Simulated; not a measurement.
CoC3NO4⁺, that is Co(NO)(CO)3 with one electron fewer, relaxed as a doublet with UKS r2SCAN-D4/def2-SVP, starting from the r2SCAN-D4/def2-SVP geometry of the neutral singlet. Force threshold 0.02 eV/Å.

Start:

| atom | x (Å) | y (Å) | z (Å) |
| --- | --- | --- | --- |
| Co1 | -0.128 | 0.002 | 0.104 |
| N2 | -1.411 | 0.028 | 1.133 |
| O3 | -2.312 | 0.047 | 1.852 |
| C4 | 1.448 | 0.426 | 0.843 |
| O5 | 2.446 | 0.700 | 1.339 |
| C6 | -0.253 | 1.127 | -1.284 |
| O7 | -0.359 | 1.856 | -2.163 |
| C8 | 0.192 | -1.581 | -0.670 |
| O9 | 0.377 | -2.606 | -1.153 |

| step | energy (eV) | largest force component (eV/Å) | SCF passes |
| --- | --- | --- | --- |
| 1 | -50387.1764 | 4.417 | 125 |
| 2 | -50387.6425 | 1.212 | 45 |
| 3 | -50387.7485 | 0.420 | 43 |
| 4 | -50387.7744 | 0.307 | 38 |
| 5 | -50387.7797 | 0.114 | 32 |
| 6 | -50387.7813 | 0.061 | 32 |
| 7 | -50387.7825 | 0.043 | 32 |
| 8 | -50387.7834 | 0.111 | 30 |
| 9 | -50387.7835 | 0.062 | 33 |
| 10 (rejected) | -50387.7832 | 0.071 | 34 |
| 11 | -50387.7835 | 0.007 | 35 |

Force components are those of the run's own axes.

End:

```xyz
9

Co   -0.0793   -0.1772    0.3021
N    -1.5187    0.0762    1.1577
O    -2.5022    0.3042    1.6670
C     1.6010    0.4678    0.8828
O     2.5980    0.8661    1.2374
C    -0.3127    1.0381   -1.1160
O    -0.4340    1.7623   -1.9759
C     0.2377   -1.7097   -0.7591
O     0.4102   -2.6278   -1.3961
```

By distances, no bond broke or formed. The bond that changes most is Co1–C4, from 1.79 to 1.89 Å (atoms count from 1).

No frequencies were taken in this run, so the end may be a saddle point.

Run time 48 s (4 threads of Intel Xeon 6975P-C on a shared host).
